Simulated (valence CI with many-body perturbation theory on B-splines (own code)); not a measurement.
Ra⁶⁺: what the settings do

Calculated by valence CI with perturbative core correlation (CI+MBPT): four valence electrons over a frozen Dirac-Fock core [Xe] 4f14 5d10, a basis of 6 s, 6 p, 5 d, 3 f, 1 g functions for each j, with the one-electron correlation potential Σ1, the two-electron term Σ2, the three-electron term Σ3, Breit, model QED; selected CI, second order for the rest, scaled by the run's own slope (own B-spline code, finite nucleus).

With an open or low-lying f shell, different configurations can be misplaced against each other by up to about 5,000 cm⁻¹. No measured spectrum was set against this ion. As an estimate, levels hold to about 250 cm⁻¹ or 0.2 % of their energy and the worst to 1 %, as in measured heavy ions of charge 2 to 7; those with d or f electrons hold less well.

The reference run has the lowest level (6s^2 6p1/2^2) J=0 and an ionisation energy of 83.9741 eV. Its largest variational space holds 10000 state functions.

Levels are named by their leading jj configuration (3d3/2^4 stands for four electrons in 3d with j = 3/2), which in mixed levels can hold well under half, so a name can repeat and another be missing. Letters in brackets count levels of one name in rising energy.

Changed runs:
A. cutoff of virtual states (hartree) 15488 → 720; Breit term on → off
B. selection threshold (hartree) 2e-08 → 1e-06
C. Breit term on → off; QED terms on → off
D. start configuration 6s2 6p2 → 6s2 7p2 (bad on purpose)

Excitation energies of the reference run in cm⁻¹, and shifts in cm⁻¹:

| Level | Reference | A | B | C |
| --- | --- | --- | --- | --- |
| (6s^2 6p1/2 6p3/2) J=1 | 52352 | +620 | -0.3 | +592 |
| (6s^2 6p1/2 6p3/2) J=2 | 58674 | +630 | +0.1 | +604 |
| (6s^2 6p3/2^2) J=2 | 116512 | +1253 | +0.6 | +1205 |
| (6s^2 6p3/2^2) J=0 | 132737 | +1245 | +0.2 | +1201 |
| (6s 6p1/2^2 6p3/2) J=2 | 174902 | +302 | +1.2 | +1078 |
| (6s 6p1/2^2 6p3/2) J=1 | 195250 | +336 | -0.6 | +1065 |
| (5f5/2 6s^2 6p1/2) J=3 | 195530 | +1376 | +0.6 | +1575 |
| (5f7/2 6s^2 6p1/2) J=3 | 202684 | +1489 | +1.0 | +1675 |
| (5f5/2 6s^2 6p1/2) J=2 | 204796 | +1400 | 0 | +1599 |
| (5f7/2 6s^2 6p1/2) J=4 | 205036 | +1510 | -0.2 | +1694 |
| (6s 6p1/2 6p3/2^2) J=2 [a] | 221585 | +865 | +1.0 | +1509 |
| (6s^2 6p1/2 6d3/2) J=2 | 225545 | +854 | -0.8 | +993 |
| Ionisation energy (eV) | 83.9741 | +0.1111 | +0.0002 | +0.1127 |

Run D: It gave no result: the start configuration must fill the lowest shells above the core. The program said: "7p is not the lowest shell of its kind above the core".

Time and hardware: 4 of the runs behind this took 62 to 76 s of wall time each, on one thread of Arm Neoverse V2. The hosts were shared, so the times are rough.
